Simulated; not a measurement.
Born–Oppenheimer molecular dynamics of ClH₅SSn (8 atoms, charge 0, multiplicity 1). It starts at the highest image of a converged band. Of that band: A vibrational analysis at the climbing image gives 2 clearly imaginary modes (903i, 134i cm⁻¹): a point of higher order, so a lower path passes nearby.

All numbers below come from RKS BHLYP/def2-SVP.

* ensemble: NVE (velocity Verlet)
* time step: 0.5 fs
* steps asked: 200
* starting velocities drawn for: 300 K
* seed: 7643

Frames 1 fs apart, positions in Å, forces in eV/Å.

Velocities at 5 fs (Å/ps):

```
Sn 1.15 -0.05 0.10
Cl -0.35 -0.93 -1.58
H -1.70 14.70 -1.81
H -15.18 -15.16 -13.03
H -8.43 8.42 -1.35
S -2.76 0.48 1.01
H 10.95 -5.82 27.37
H -20.79 20.94 1.01
```

```xyz
8
Properties=species:S:1:pos:R:3:forces:R:3 time_fs=5 energy_less_start_eV=0.059 T=224
Sn -0.249 0.087 -0.235 -0.19 0.10 -0.39
Cl -0.141 -0.371 2.588 0.01 0.06 -0.16
H 1.428 0.142 0.128 -0.27 -0.03 -0.15
H -0.679 1.534 -1.142 0.25 -0.47 0.44
H -0.753 -1.313 -1.142 0.30 0.32 0.38
S -2.680 0.232 0.947 0.07 -0.05 0.46
H -2.911 -1.091 0.889 -0.01 0.06 -0.04
H -1.712 0.038 2.156 -0.16 0.01 -0.53
8
Properties=species:S:1:pos:R:3:forces:R:3 time_fs=6 energy_less_start_eV=0.054 T=230
Sn -0.248 0.087 -0.235 -0.19 0.10 -0.31
Cl -0.141 -0.372 2.587 0.06 0.06 -0.21
H 1.425 0.157 0.126 -0.22 -0.04 -0.15
H -0.693 1.517 -1.153 0.24 -0.39 0.43
H -0.760 -1.303 -1.141 0.30 0.24 0.36
S -2.683 0.232 0.948 0.04 -0.13 0.53
H -2.900 -1.096 0.916 -0.01 0.13 -0.06
H -1.734 0.059 2.154 -0.23 0.03 -0.59
8
Properties=species:S:1:pos:R:3:forces:R:3 time_fs=7 energy_less_start_eV=0.040 T=249
Sn -0.246 0.087 -0.235 -0.15 0.08 -0.17
Cl -0.141 -0.372 2.585 0.12 0.06 -0.28
H 1.420 0.171 0.122 -0.13 -0.04 -0.14
H -0.705 1.496 -1.160 0.22 -0.27 0.39
H -0.764 -1.291 -1.137 0.27 0.12 0.31
S -2.685 0.233 0.949 -0.02 -0.19 0.58
H -2.889 -1.100 0.943 -0.02 0.19 -0.08
H -1.758 0.080 2.147 -0.29 0.05 -0.61
8
Properties=species:S:1:pos:R:3:forces:R:3 time_fs=8 energy_less_start_eV=0.020 T=274
Sn -0.245 0.087 -0.235 -0.09 0.05 0.04
Cl -0.141 -0.373 2.583 0.21 0.05 -0.36
H 1.414 0.185 0.116 -0.03 -0.04 -0.13
H -0.714 1.472 -1.163 0.16 -0.09 0.32
H -0.765 -1.277 -1.131 0.23 -0.04 0.24
S -2.688 0.233 0.950 -0.12 -0.21 0.57
H -2.879 -1.103 0.969 -0.03 0.21 -0.10
H -1.784 0.102 2.134 -0.34 0.08 -0.57
8
Properties=species:S:1:pos:R:3:forces:R:3 time_fs=9 energy_less_start_eV=0.001 T=299
Sn -0.244 0.087 -0.235 0.02 0.00 0.29
Cl -0.142 -0.374 2.582 0.30 0.04 -0.45
H 1.407 0.198 0.110 0.09 -0.04 -0.11
H -0.722 1.448 -1.163 0.09 0.11 0.22
H -0.764 -1.264 -1.121 0.17 -0.23 0.15
S -2.691 0.234 0.952 -0.29 -0.20 0.47
H -2.868 -1.103 0.994 -0.05 0.20 -0.13
H -1.814 0.124 2.116 -0.33 0.12 -0.44
8
Properties=species:S:1:pos:R:3:forces:R:3 time_fs=10 energy_less_start_eV=-0.010 T=312
Sn -0.243 0.087 -0.235 0.15 -0.06 0.57
Cl -0.142 -0.375 2.580 0.38 0.03 -0.55
H 1.401 0.211 0.102 0.21 -0.04 -0.10
H -0.730 1.425 -1.161 0.01 0.33 0.10
H -0.762 -1.254 -1.111 0.10 -0.42 0.05
S -2.694 0.234 0.954 -0.55 -0.14 0.23
H -2.858 -1.102 1.017 -0.07 0.14 -0.15
H -1.847 0.148 2.093 -0.22 0.15 -0.16
8
Properties=species:S:1:pos:R:3:forces:R:3 time_fs=11 energy_less_start_eV=-0.005 T=306
Sn -0.242 0.087 -0.235 0.29 -0.13 0.83
Cl -0.142 -0.376 2.578 0.45 0.03 -0.65
H 1.398 0.224 0.093 0.30 -0.04 -0.09
H -0.737 1.404 -1.158 -0.07 0.53 -0.01
H -0.759 -1.247 -1.100 0.04 -0.58 -0.03
S -2.697 0.234 0.955 -0.91 -0.06 -0.17
H -2.849 -1.099 1.040 -0.10 0.06 -0.16
H -1.882 0.173 2.069 0.01 0.19 0.28
8
Properties=species:S:1:pos:R:3:forces:R:3 time_fs=12 energy_less_start_eV=0.016 T=279
Sn -0.241 0.087 -0.234 0.41 -0.19 1.05
Cl -0.142 -0.377 2.575 0.48 0.03 -0.75
H 1.397 0.236 0.084 0.35 -0.04 -0.09
H -0.744 1.389 -1.155 -0.14 0.67 -0.09
H -0.755 -1.246 -1.089 0.00 -0.68 -0.08
S -2.700 0.234 0.957 -1.35 0.01 -0.72
H -2.841 -1.095 1.060 -0.11 -0.03 -0.17
H -1.916 0.200 2.048 0.35 0.22 0.85
8
Properties=species:S:1:pos:R:3:forces:R:3 time_fs=13 energy_less_start_eV=0.038 T=251
Sn -0.240 0.086 -0.234 0.51 -0.25 1.17
Cl -0.142 -0.378 2.573 0.50 0.04 -0.83
H 1.400 0.248 0.073 0.35 -0.04 -0.09
H -0.753 1.380 -1.153 -0.17 0.73 -0.13
H -0.752 -1.251 -1.079 -0.02 -0.69 -0.09
S -2.704 0.234 0.959 -1.74 0.06 -1.25
H -2.834 -1.092 1.079 -0.12 -0.10 -0.16
H -1.948 0.229 2.034 0.69 0.25 1.38
8
Properties=species:S:1:pos:R:3:forces:R:3 time_fs=14 energy_less_start_eV=0.033 T=258
Sn -0.238 0.086 -0.234 0.55 -0.29 1.19
Cl -0.141 -0.379 2.570 0.49 0.05 -0.89
H 1.406 0.259 0.062 0.31 -0.04 -0.10
H -0.764 1.378 -1.153 -0.17 0.70 -0.11
H -0.749 -1.263 -1.070 0.00 -0.62 -0.06
S -2.708 0.235 0.960 -1.92 0.07 -1.51
H -2.828 -1.090 1.097 -0.11 -0.13 -0.13
H -1.973 0.260 2.034 0.84 0.27 1.61
8
Properties=species:S:1:pos:R:3:forces:R:3 time_fs=15 energy_less_start_eV=-0.012 T=316
Sn -0.237 0.086 -0.233 0.54 -0.31 1.12
Cl -0.141 -0.379 2.567 0.48 0.07 -0.93
H 1.414 0.271 0.050 0.21 -0.05 -0.12
H -0.776 1.383 -1.153 -0.12 0.58 -0.05
H -0.745 -1.281 -1.062 0.05 -0.47 0.01
S -2.713 0.235 0.961 -1.78 0.06 -1.33
H -2.823 -1.089 1.113 -0.08 -0.12 -0.09
H -1.990 0.294 2.049 0.70 0.25 1.39
8
Properties=species:S:1:pos:R:3:forces:R:3 time_fs=16 energy_less_start_eV=-0.074 T=395
Sn -0.236 0.086 -0.233 0.50 -0.31 0.99
Cl -0.140 -0.380 2.564 0.46 0.10 -0.96
H 1.425 0.281 0.037 0.10 -0.06 -0.13
H -0.789 1.393 -1.153 -0.05 0.39 0.05
H -0.741 -1.303 -1.053 0.10 -0.28 0.10
S -2.718 0.235 0.961 -1.40 0.08 -0.78
H -2.819 -1.089 1.129 -0.05 -0.07 -0.05
H -2.000 0.331 2.077 0.35 0.16 0.78
```

Of the whole run (100 fs, mean temperature of the second half 1668 K): The conserved energy stayed within 0.14 meV per atom of its start (net change 0.029 meV per atom), so the integration is sound. The kinetic energy rose, since the run started high on the potential surface and went downhill. It ends in pieces (ClH3Sn + H2S), so much of that is their flight and rotation, not heat. A run of 0.1 ps of so small a system gives no equilibrium averages. The orbitals stay closed-shell, which can raise the energy where a bond breaks towards radicals; this wasn't checked here.

Time of the run: 8.1 min on 2 threads of Arm Neoverse V1, with other jobs on the host, peak memory 0.19 GiB.
